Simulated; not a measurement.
# Nudged elastic band run: CH$_{3}$OSe, charge +1

Input file:

```yaml
crystal:
  periodic: [false, false, false]
  atoms:
    - { symbol: O, position_ang: [-1.002627, -0.354207, -0.022617] }
    - { symbol: C, position_ang: [0.141224, 0.055113, -0.409229] }
    - { symbol: Se, position_ang: [1.463405, 0.50759, 0.731374] }
    - { symbol: H, position_ang: [-1.621635, -0.563219, -0.748503] }
    - { symbol: H, position_ang: [0.363329, 0.147721, -1.485028] }
    - { symbol: H, position_ang: [0.656304, 0.206992, 1.934012] }
total_charge: 1
basis:
  gaussian: { orbitals: def2-SVP }
hamiltonian:
  xc: pbe0
neb:
  order_check: false
  images: 5
  f_tol: 0.05
  max_iterations: 60
  initial_path: idpp
  final_atoms:
    - { symbol: O, position_ang: [-1.01815769, -0.35186528, -0.61043565] }
    - { symbol: C, position_ang: [0.17964857, 0.07139617, -0.61037117] }
    - { symbol: Se, position_ang: [1.31385554, 0.45448442, 0.75006773] }
    - { symbol: H, position_ang: [-1.42987037, -0.50870169, 0.2603613] }
    - { symbol: H, position_ang: [0.58860823, 0.22897545, -1.6210197] }
    - { symbol: H, position_ang: [0.36591573, 0.10570093, 1.83140649] }
```

Run as:

```bash
$ dft run input.yaml --threads 1 --pin off --max-ram 2048MiB --backend cpu --events-out ev --progress --plain --runs-dir out
```

Output, in part (warnings, iteration lines, the closing report on the highest movable image, with atoms numbered from 0):

```
NEB end point (image 0): max|allowed force component| = 9.791e-4 eV/Å (the criterion of neb.relax_end_points is 1.000e-2)
NEB end point (image 6): max|allowed force component| = 1.333e-2 eV/Å (the criterion of neb.relax_end_points is 1.000e-2)
NEB iter   1: max|band force component| = 1.465e0 eV/Å  barrier→ = 1.0343 eV  barrier← = 0.9231 eV  Δτ_max = 0.0791 Å  (180 SCF iters)
NEB iter   2: max|band force component| = 8.786e-1 eV/Å  barrier→ = 0.9399 eV  barrier← = 0.8288 eV  Δτ_max = 0.0453 Å  (137 SCF iters)
NEB iter   3: max|band force component| = 4.615e-1 eV/Å  barrier→ = 0.9345 eV  barrier← = 0.8234 eV  CI = image 3  Δτ_max = 0.0526 Å  (136 SCF iters)
NEB iter   4: max|band force component| = 6.117e-1 eV/Å  barrier→ = 0.9510 eV  barrier← = 0.8398 eV  CI = image 3  Δτ_max = 0.0265 Å  (131 SCF iters)
NEB iter   5: max|band force component| = 2.593e-1 eV/Å  barrier→ = 0.9336 eV  barrier← = 0.8225 eV  CI = image 3  Δτ_max = 0.0236 Å  (135 SCF iters)
NEB iter   6: max|band force component| = 1.159e-1 eV/Å  barrier→ = 0.9298 eV  barrier← = 0.8186 eV  CI = image 3  Δτ_max = 0.0080 Å  (127 SCF iters)
NEB iter   7: max|band force component| = 9.448e-2 eV/Å  barrier→ = 0.9305 eV  barrier← = 0.8193 eV  CI = image 3  Δτ_max = 0.0024 Å  (121 SCF iters)
NEB iter   8: max|band force component| = 4.105e-2 eV/Å  barrier→ = 0.9305 eV  barrier← = 0.8193 eV  CI = image 3  Δτ_max = 0.0000 Å  (241 SCF iters)
Total energy: -68451.67680714 eV, -2515.5527244495 hartree
Atom 0 at    -0.911356    -0.317074    -0.422205 Å, force    -0.005133    -0.007031     0.000220 eV/Å
Atom 1 at     0.258006     0.097691    -0.506219 Å, force     0.004453     0.004799     0.002897 eV/Å
Atom 2 at     1.383164     0.479220     0.872927 Å, force     0.002498    -0.002752    -0.005295 eV/Å
Atom 3 at    -1.818650    -0.637151    -0.351673 Å, force    -0.000432     0.001267    -0.000137 eV/Å
Atom 4 at     0.680535     0.259360    -1.515213 Å, force     0.001364     0.001903     0.001774 eV/Å
Atom 5 at     0.408302     0.117944     1.922392 Å, force    -0.002750     0.001814     0.000541 eV/Å
Dipole moment:    -0.817324    -0.285104    -0.303679 e Å
```

The forces met the threshold. A vibrational analysis at the climbing image gives 2 clearly imaginary modes (1064i, 595i cm⁻¹): a point of higher order, so a lower path passes nearby. Limits of this set-up: the dipole of an ion depends on the origin.

Final band (atoms are numbered from 1 in the order of the input):

```
image  path coordinate (Å)  energy (kcal/mol)  angle H4–O1–C2 (°)
    0                 0.00                0.0                 114
    1                 0.27                2.8                 126
    2                 0.54               13.0                 149
    3                 0.82               21.5                 180
    4                 1.10               12.8                 147
    5                 1.38                4.2                 125
    6                 1.66                2.6                 117
```

Run time: 96 s on 1 thread of Arm Neoverse V1, on a shared host, peak memory 0.14 GiB.
